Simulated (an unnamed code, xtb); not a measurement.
Isomers of C4H9BO2 in order of energy

6 gas-phase structures of C4H9BO2, from a drawn sample of its isomers (lower ones may exist). Each was relaxed with GFN2-xTB; where two conformers were screened, the lower at r2SCAN-D4/def2-SVP//GFN2-xTB is listed:

A. `CCB1OCCO1`, a singlet
B. `C[C@@H]1OBO[C@H]1C`, a singlet
C. `OB(O)C1CCC1`, a singlet
D. `C[C@@H]1C[C@H]1B(O)O`, a singlet
E. `CB1OCCCO1`, a singlet
F. `C[C@@H]1CCOBO1`, a singlet

Task: Estimate their order in r2SCAN-D4/def2-SVP//GFN2-xTB energy at these geometries, lowest first.

Result: Calculated order at r2SCAN-D4/def2-SVP//GFN2-xTB: E (0.0), D (6.0), A (6.7), B (7.6), F (8.0), C (14.8) kcal/mol. Less than 1 kcal/mol parts D and A; A and B; B and F, so the order within those pairs means little.

Energies above the lowest of each column, in kcal/mol; the last columns are at r2SCAN-D4/def2-SVP geometries (a dash: not run or not comparable):

```
structure  GFN2-xTB  HF/STO-3G  r2SCAN-D4/def2-SVP//GFN2-xTB  r2SCAN-D4/def2-SVP  CCSD(T)/def2-SVP + ΔMP2/def2-TZVPP
        E       8.6        0.0                           0.0                 0.0                                 0.0
        D      23.8       45.2                           6.0                 5.8                                 3.1
        A      14.2        1.1                           6.7                 6.4                                 4.9
        B       0.0        3.5                           7.6                 7.1                                 5.2
        F       0.5        6.7                           8.0                 7.7                                 6.7
        C      23.5       37.3                          14.8                14.0                                   –
```

CCSD(T)/def2-SVP + ΔMP2/def2-TZVPP puts E lowest of those it was run on; GFN2-xTB picks B. Flexible structures stand in one conformer each, not always the lowest. A keeps a small imaginary mode. Frequencies (GFN2-xTB) were run for A, B, D, E, F alone. ΔMP2 is the change of the MP2 energy from the smaller to the larger basis.

Over these structures GFN2-xTB departs from r2SCAN-D4/def2-SVP//GFN2-xTB by 8.1 kcal/mol on average once a common shift is removed. The r2SCAN-D4/def2-SVP//GFN2-xTB energy: about 2 s on a shared host (unnamed code, xtb 6.7.1).

Hardware for the timed runs behind this: 4 threads of Arm Neoverse V1. The machines were shared with other jobs. The unnamed code was a development build.
